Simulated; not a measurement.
The cluster TaC₈⁺. The state is a singlet with charge 1. Geometry PBE-D4/def2-SVP; atoms count from 1.

```xyz
9

Ta    2.995   -0.150    1.168
C    -2.124    0.704   -1.514
C    -1.300   -0.877    0.577
C    -0.759    0.790   -1.162
C     1.146   -0.632    1.108
C     0.544    0.903   -0.860
C     1.402    0.397    0.008
C    -1.720   -0.089   -0.469
C    -0.184   -1.047    1.144
```

In the def2 sets Ta takes a core potential; there is no spin–orbit coupling. The restricted singlet is unstable towards broken spin symmetry in Hartree–Fock (as tested in another run); at PBE0-D4/def2-TZVP this wasn't settled. Another isomer (singlet) lies 1.40 eV lower at PBE0-D4/def2-TZVP; other spin states weren't run for this one.

Q: Estimate the Mulliken populations from the PBE0/def2-TZVP orbitals of the program.

A: 
| atom | charge (e) | d electrons |
| --- | --- | --- |
| Ta1 | 1.08 | 3.45 |
| C2 | -0.07 | – |
| C3 | -0.06 | – |
| C4 | 0.21 | – |
| C5 | -0.09 | – |
| C6 | -0.20 | – |
| C7 | -0.04 | – |
| C8 | 0.23 | – |
| C9 | -0.06 | – |
Mulliken values depend strongly on the basis.

Q: And the Mayer bond orders between heavy atoms (over 0.3)?

A: Ta1–C5 1.60 (1.91 Å); Ta1–C7 1.22 (2.04 Å); C2–C4 0.88 (1.41 Å); C2–C8 1.15 (1.37 Å); C3–C8 1.27 (1.38 Å); C3–C9 2.29 (1.26 Å); C4–C6 1.62 (1.34 Å); C4–C8 0.87 (1.48 Å); C5–C7 0.63 (1.53 Å); C5–C9 1.32 (1.39 Å); C6–C7 1.67 (1.32 Å).
